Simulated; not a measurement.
Input (B3LYP-D3(BJ)/def2-TZVP) for SnOH⁻ as a restricted closed-shell singlet; the triplet, which may lie lower, is not tried in this run:

Input:
```yaml
crystal:
  periodic: [false, false, false]
  atoms:
    - {symbol: Sn, position_ang: [-1.13459691, -0.80522654, -0.92630647]}
    - {symbol: O, position_ang: [0.57140430, -0.05955038, 0.45804482]}
    - {symbol: H, position_ang: [0.52280501, 0.88730163, 0.56892648]}
basis:
  gaussian:
    orbitals: def2-TZVP
hamiltonian:
  xc: b3lyp
  dispersion: d3bj
total_charge: -1
relax: {f_tol: 0.002, max_steps: 150}
```

End of the output:

```
the calculation of the forces begins
reference -7897.95896569 eV, -290.2446385604 hartree; 16, 16 occupied and 71, 71 virtual orbitals, 627 factors
relax step   5: F+E_penalty+E_count = -7898.02464205 eV  Δ(F+E_penalty+E_count) = -5.498e-7 eV  max|allowed force component| = 2.849e-4 eV/Å  Δτ_max = 0.0003 Å  (37 SCF iters, accepted)
integrals: 0.02 GiB planned
627 factors; their error is unknown
mean field: 0.21 GiB planned
mean field evaluation 96: about -7897.9588 eV, gradient 3.6e-3 eV
mean field -7897.95878453 eV, -290.2446319026 hartree, gradient 2.4e-5 eV, S^2 0.000000; 5 other end points of the search recorded, 0 dependent functions left out
the calculation of the forces begins
reference -7897.95896569 eV, -290.2446385604 hartree; 16, 16 occupied and 71, 71 virtual orbitals, 627 factors
Total energy: -7898.02482322 eV, -290.2470587797 hartree
Atom 0 at    -1.018760    -0.703270    -0.824340 Å, force    -0.000099     0.000030    -0.000069 eV/Å
Atom 1 at     0.545856    -0.112960     0.430755 Å, force     0.000240    -0.000285     0.000134 eV/Å
Atom 2 at     0.432516     0.838755     0.494250 Å, force    -0.000141     0.000255    -0.000065 eV/Å
Dipole moment:    -0.153873     0.212690    -0.081394 e Å
```
